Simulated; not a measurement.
`OC1=C(F)[SiH]1F`, charge 0, multiplicity 1.

Task: Give a relaxed structure at PBE0-D4/def2-TZVP (the Gaussian-basis code of the program). (Estimate.)

Result: the program gave:
Z-matrix (Å, degrees):
```
Si
F 1 1.595
C 1 1.775 2 124.0
C 1 1.810 2 122.8 3 53.3
H 1 1.477 2 104.0 3 -155.6
F 3 1.321 1 155.4 2 -74.6
O 4 1.333 1 157.9 2 71.3
H 7 0.961 4 109.3 1 4.0
```

Wall times of runs on this molecule (8 atoms): PBE0-D4/def2-TZVP relaxation, 25 s; PBE0-D4/def2-TZVP vibrational analysis, 1.8 min. They ran on 4 threads of Arm Neoverse V1. The hosts were shared, and the program was a development build.
